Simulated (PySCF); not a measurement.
Ga(SbMe3)Cl3, C₃H₉Cl₃GaSb.
Cartesian coordinates in Å at the PBE0-D3(BJ)/def2-SVP level; atoms count from 1:
```xyz
17
C3H9Cl3GaSb angstrom
Ga    -0.042   -0.018   -2.686
Sb     0.071   -0.006   -0.017
C      1.167    1.555    0.942
C     -1.879    0.218    0.816
C      0.800   -1.760    0.958
H      1.077    1.464    2.033
H      0.763    2.522    0.612
H      2.222    1.487    0.645
H     -2.306    1.158    0.439
H     -2.502   -0.619    0.472
H     -1.834    0.232    1.913
H      0.217   -2.621    0.603
H      1.855   -1.906    0.691
H      0.698   -1.658    2.047
Cl     2.001   -0.022   -3.397
Cl    -1.161    1.818   -3.008
Cl    -1.174   -1.846   -3.003
```

Computed with TDDFT CAM-B3LYP/def2-SVPD, vertical, gas phase, core orbitals frozen in the response, def2 core potentials past Kr in PySCF. Spin–orbit coupling is left out.

Kohn–Sham orbitals with the atoms that hold most of them (Löwdin shares over 4%, at most four atoms; ? is withheld):

| orbital | ε (eV) | atoms |
| --- | --- | --- |
| HOMO-3 | -10.06 | Cl15 42%, Cl17 27%, Cl16 22%, Ga1 6% |
| HOMO-2 | -10.06 | Cl16 37%, Cl17 32%, Cl15 23%, Ga1 6% |
| HOMO-1 | -9.81 | Cl16 34%, Cl17 34%, Cl15 32% |
| HOMO | -9.04 | ? |
| LUMO | 0.06 | ? |
| LUMO+1 | 0.29 | Sb2 21%, Ga1 15%, Cl15 10%, C3 10% |
| LUMO+2 | 0.37 | Sb2 27%, C5 12%, C3 11%, Ga1 9% |

**Question.** Which atoms hold the HOMO, and with what shares?

**Answer.** Sb2 (bonded to 3 C and Ga) 26%; Cl16 (bonded to Ga) 15%; Cl17 (bonded to Ga) 15%; Cl15 (bonded to Ga) 13%. By element: chlorine 42%, antimony 26%.

**Question.** Which atoms hold the LUMO, and with what shares?

**Answer.** Ga1 (bonded to 3 Cl and Sb) 26%; Cl16 (bonded to Ga) 16%; Cl17 (bonded to Ga) 15%; Cl15 (bonded to Ga) 13%. By element: chlorine 44%, gallium 26%.

**Question.** The HOMO–LUMO gap is 9.10 eV. Where does the response calculation put the lowest singlet, and from which orbitals?

**Answer.** S1 is at 6.28 eV (f = 0.404), 2.82 eV below the gap, made of HOMO→LUMO (93%). Without the coupling terms of the response equations the lowest excitation would equal the gap.

**Question.** Give energy, strength and leading configuration of S1 and S4, and follow the Löwdin shares of the leading atoms from the occupied to the empty orbital.

**Answer.** 
- S1 (6.28 eV, f 0.404), HOMO→LUMO (93%): Sb2 26% → at most 14%, Cl16 15% → 16%, Ga1 at most 13% → 26%
- S4 (6.62 eV, f 0.0000), HOMO-1→LUMO (87%): Cl16 34% → 16%, Cl17 34% → 15%, Ga1 at most 1% → 26%

Orbitals of the list HOMO-3 to LUMO+2 that lie within 0.01 eV of each other are written together with a slash and their weights summed (≥ marks a lower bound); for degenerate orbitals outside that list single weights are arbitrary.

Löwdin shares depend on the basis, the more so with diffuse functions.

Run time: the TDDFT CAM-B3LYP/def2-SVPD run behind this (17 atoms in its input) needed 6.1 min (wall time) on one thread of Intel Xeon at 2.5 GHz, with a peak memory of 1.8 GiB. The host was shared, so the time is rough.
